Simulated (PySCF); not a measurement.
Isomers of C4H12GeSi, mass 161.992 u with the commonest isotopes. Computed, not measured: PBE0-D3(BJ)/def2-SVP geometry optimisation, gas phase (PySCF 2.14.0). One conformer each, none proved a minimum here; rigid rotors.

Question: Order these by rotational constant A, largest first.
A. `[CH3:1][C@@H:2]1[CH2:3][C@@H:4]1[SiH2:5][GeH3:6]` with C3–C4–Si5–Ge6 -146°
B. `[CH2:1]=[C:2]([CH3:3])[Ge@H:4]([CH3:5])[SiH3:6]` with C1–C2–Ge4–C5 -124°
C. `[SiH3:1][CH2:2][GeH2:3][CH:4]1[CH2:5][CH2:6]1` with Si1–C2–Ge3–C4 51°, C2–Ge3–C4–C5 -84°
D. `[GeH3:1][CH2:2][SiH2:3][CH:4]1[CH2:5][CH2:6]1` with Ge1–C2–Si3–C4 -51°, C2–Si3–C4–C5 85°

Answer: A (3449 MHz), D (3192 MHz), C (2514 MHz), B (2272 MHz).

Question: Order these by radius of gyration √(Σ m r²/M), smallest first.
A. `[CH3:1][C@@H:2]1[CH2:3][C@@H:4]1[SiH2:5][GeH3:6]` with C3–C4–Si5–Ge6 -146°
B. `[SiH3:1][CH2:2][GeH2:3][CH:4]1[CH2:5][CH2:6]1` with Si1–C2–Ge3–C4 51°, C2–Ge3–C4–C5 -84°
C. `[CH2:1]=[C:2]([CH3:3])[Ge@H:4]([CH3:5])[SiH3:6]` with C1–C2–Ge4–C5 -124°
D. `[GeH3:1][CH2:2][SiH2:3][CH:4]1[CH2:5][CH2:6]1` with Ge1–C2–Si3–C4 -51°, C2–Si3–C4–C5 85°
E. `[CH2:1]=[CH:2][CH2:3][GeH2:4][CH2:5][SiH3:6]` with C1–C2–C3–Ge4 101°, C2–C3–Ge4–C5 50°, C3–Ge4–C5–Si6 59°

Answer: C (1.789 Å), B (1.881 Å), E (1.960 Å), D (2.054 Å), A (2.083 Å).

Question: Order these by rotational constant B, largest first.
A. `[CH3:1][C@@H:2]1[CH2:3][C@@H:4]1[SiH2:5][GeH3:6]` with C3–C4–Si5–Ge6 -146°
B. `[CH2:1]=[CH:2][CH2:3][GeH2:4][CH2:5][SiH3:6]` with C1–C2–C3–Ge4 101°, C2–C3–Ge4–C5 50°, C3–Ge4–C5–Si6 59°
C. `[GeH3:1][CH2:2][SiH2:3][CH:4]1[CH2:5][CH2:6]1` with Ge1–C2–Si3–C4 -51°, C2–Si3–C4–C5 85°
D. `[SiH3:1][CH2:2][GeH2:3][CH:4]1[CH2:5][CH2:6]1` with Si1–C2–Ge3–C4 51°, C2–Ge3–C4–C5 -84°
E. `[CH2:1]=[C:2]([CH3:3])[Ge@H:4]([CH3:5])[SiH3:6]` with C1–C2–Ge4–C5 -124°

Answer: E (1351 MHz), D (1287 MHz), B (1133 MHz), C (928.1 MHz), A (855.1 MHz).

| SMILES | point group | Ia (u·Å²) | Ib (u·Å²) | Ic (u·Å²) | κ | μa (D) | μb (D) | μc (D) |
| --- | --- | --- | --- | --- | --- | --- | --- | --- |
| C=[C](C)[Ge@H]([CH3])[SiH3] | C1 | 222.48 | 374.14 | 439.98 | -0.64 | 0.59 | 0.55 | 0.62 |
| [SiH3][CH2][GeH2][CH]1CC1 | C1 | 201.06 | 392.69 | 552.22 | -0.53 | 0.31 | 0.16 | 0.62 |
| [GeH3][CH2][SiH2]C1CC1 | C1 | 158.34 | 544.53 | 663.50 | -0.86 | 0.16 | 0.07 | 0.64 |
| C=C[CH2][GeH2][CH2][SiH3] | C1 | 218.96 | 446.08 | 580.01 | -0.64 | 0.09 | 0.15 | 0.36 |
| C[C@@H]1C[C@@H]1[SiH2][GeH3] | C1 | 146.52 | 591.05 | 668.52 | -0.93 | 1.16 | 0.26 | 0.34 |

Timing: 5 timed runs behind this (PBE0-D3(BJ)/def2-SVP geometry optimisation; inputs of 18 atoms) needed 1.8 to 5.7 min of wall time each (median 4.1 min), on one thread of various Arm Neoverse processors. The hosts were shared, so the times are rough.
